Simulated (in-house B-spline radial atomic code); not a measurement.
Ionisation energies along the 20-electron series, configuration [Ar] 3d2, as differences of self-consistent energies. Dirac energy differences include first-order Breit, QED and recoil terms. NIST's values go from ground level to ground level; the uncertainty of those that are theory runs from under 0.1 % in few-electron ions to several per cent in heavy many-electron ones. Computed with a radial B-spline atomic code at the basis-set limit: Dirac-Hartree-Fock, average of the configuration, finite nuclei.

```
  ion  configuration after  ionisation energy (eV)  IE/(q+1)² (eV)  Breit and QED recoil part (eV)  tabulated value (eV)    tabulated kind  computed minus tabulated (eV)
Ac69+             [Ar] 3d1                  8197.8           1.673                         -6.2119                  8310  tabulated theory                           -112
Th70+             [Ar] 3d1                  8426.4          1.6716                         -6.4844                  8550  tabulated theory                           -124
Pa71+             [Ar] 3d1                       ?               ?                               ?                     ?  tabulated theory                              ?
 U72+             [Ar] 3d1                       ?               ?                               ?                     ?  tabulated theory                              ?
Np73+             [Ar] 3d1                  9131.6          1.6676                         -7.3502                  9270  tabulated theory                           -138
Pu74+             [Ar] 3d1                  9373.2          1.6663                         -7.6554                  9520  tabulated theory                           -147
Am75+             [Ar] 3d1                  9618.0          1.6652                          -7.969                  9770  tabulated theory                           -152
Cm76+             [Ar] 3d1                  9866.1           1.664                         -8.2911                 10020  tabulated theory                           -154
Bk77+             [Ar] 3d1                 10117.5           1.663                          -8.622                 10280  tabulated theory                           -162
```

**Question.** Fill in the row of Pa71+.

**Answer.** ionisation energy (eV): 8658.2; IE/(q+1)² (eV): 1.6702; Breit and QED recoil part (eV): -6.7649; tabulated value (eV): 8780; computed minus tabulated (eV): -122.

**Question.** Fill in the row of U72+.

**Answer.** ionisation energy (eV): 8893.3; IE/(q+1)² (eV): 1.6688; Breit and QED recoil part (eV): -7.0535; tabulated value (eV): 9030; computed minus tabulated (eV): -137.

Where a p, d or f electron is removed, the computed value is a mean over both j, so part of the spin-orbit splitting enters the gap to the tabulated one, beside averaging over terms, missing correlation and the tabulated value's own uncertainty.

Timing: 18 timed runs behind this took 0.37 to 0.89 s of wall time each (median 0.53 s), on one thread (processor not recorded).
